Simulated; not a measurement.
Input (r2SCAN0/def2-TZVPD):

Input:
```yaml
crystal:
  periodic: [false, false, false]
  atoms:
    - {symbol: Tl, position_ang: [-0.00000000, -0.00000000, -0.45908937]}
    - {symbol: Cl, position_ang: [0.00000000, 0.00000000, 2.18742580]}
basis:
  gaussian:
    orbitals: def2-TZVPD
hamiltonian:
  xc: {name: r2SCAN0}
total_charge: 1
magnetization: {spin_polarized: true, initial_magnetization: 1}
output: {forces: true}
```

Output:

```
Functional definition: r2SCAN0
integrals: 0.04 GiB planned
831 factors; their error is unknown
mean field: 0.44 GiB planned
mean field evaluation 1: about -17199.8470 eV, gradient 3.7e1 eV
mean field evaluation 2: about -17078.6523 eV, gradient 1.1e2 eV
mean field evaluation 4: about -17209.0717 eV, gradient 7.0e0 eV
mean field evaluation 8: about -17209.4111 eV, gradient 1.1e-1 eV
mean field evaluation 16: about -17209.4868 eV, gradient 3.0e-4 eV
mean field evaluation 32: about -17209.4868 eV, gradient 6.8e-6 eV
mean field -17209.48675443 eV, -632.4369732163 hartree, gradient 6.8e-6 eV, S^2 0.764977; 1 other end points of the search recorded, 0 dependent functions left out
the calculation of the forces begins
reference -17209.48676257 eV, -632.4369735155 hartree; 19, 18 occupied and 83, 84 virtual orbitals, 831 factors
Total energy: -17209.48676257 eV, -632.4369735155 hartree
Atom 0 at    -0.000000    -0.000000    -0.459089 Å, force    -0.000000    -0.000000     0.172392 eV/Å
Atom 1 at     0.000000     0.000000     2.187426 Å, force     0.000000     0.000000    -0.172392 eV/Å
Dipole moment:    -0.000000     0.000000    -0.293537 e Å
```
